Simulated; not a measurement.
A geometry optimisation was started from the structure below. H10Si5 (intended: SMILES [SiH3][SiH]1[SiH2][SiH2][SiH2]1), H15 moved onto Si4.

```xyz
15

Si     2.4427    -0.6978    -0.3698
Si     0.8987     0.5147     0.6896
Si    -0.8337    -0.7565     1.2903
Si    -2.1228     0.3173    -0.1838
Si    -0.3929     1.6032    -0.7680
H      3.1017    -1.5953     0.5903
H      1.7904    -1.4927    -1.4207
H      3.4370     0.1998    -0.9756
H      1.4088     1.3656     1.7744
H     -0.6332    -2.1675     0.9294
H     -1.2502    -0.5032     2.6772
H     -3.1895     1.0881     0.4715
H     -2.5531    -0.5603    -1.2820
H      0.0279     1.3714    -2.1575
H     -2.1317     1.3130    -1.2652
```
Charge 0, spin multiplicity 1.

Problem. Does this structure survive relaxation with PBE0/def2-TZVP, restricted, and what comes out?

Solution. After 35 energy evaluations the energy has fallen by 263.0 kJ/mol and it rearranges. Against the start: No longer counted as bonds: Si4–Si5 (2.23 → 2.75 Å). Newly counted as bonds: Si5–H15 (1.83 → 1.63 Å). The end point (C1): minimum.

Final geometry:
Bonds (Å): Si1–Si2 2.338, Si1–H6 1.488, Si1–H7 1.488, Si1–H8 1.488, Si2–Si3 2.324, Si2–Si5 2.404, Si2–H9 1.494, Si3–Si4 2.328, Si3–H10 1.488, Si3–H11 1.493, Si4–H12 1.491, Si4–H13 1.486, Si4–H15 1.668, Si5–H14 1.527, Si5–H15 1.633; angles (°): Si2–Si1–H6 110.8, Si2–Si1–H7 109.4, Si2–Si1–H8 110.8, H6–Si1–H7 108.5, H6–Si1–H8 108.7, H7–Si1–H8 108.6, Si1–Si2–Si3 118.0, Si1–Si2–Si5 114.4, Si1–Si2–H9 109.6, Si3–Si2–Si5 95.2, Si3–Si2–H9 108.8, Si5–Si2–H9 110.0, Si2–Si3–Si4 85.4, Si2–Si3–H10 109.3, Si2–Si3–H11 125.4, Si4–Si3–H10 106.3, Si4–Si3–H11 117.5, H10–Si3–H11 109.7, Si3–Si4–H12 112.9, Si3–Si4–H13 122.8, Si3–Si4–H15 116.5, H12–Si4–H13 108.5, H12–Si4–H15 90.5, H13–Si4–H15 100.5, Si2–Si5–H14 93.3, Si2–Si5–H15 95.8, H14–Si5–H15 90.6, Si4–H15–Si5 112.7.

Another start of this set ends 140.3 kJ/mol lower at this level (the intended structure, SMILES [SiH3][SiH]1[SiH2][SiH2][SiH2]1; Cs). On the way the run lingered on a plateau 8.64 kJ/mol above its end. Bonds are judged by distance (1.2 times the sum of covalent radii, 1.32 for bridging hydrogen, 1.5 where pieces are held stiffly; atoms across a flat four-ring of two O, N, S or halogen bridges, and doubly bridged s-block atoms, are not joined).
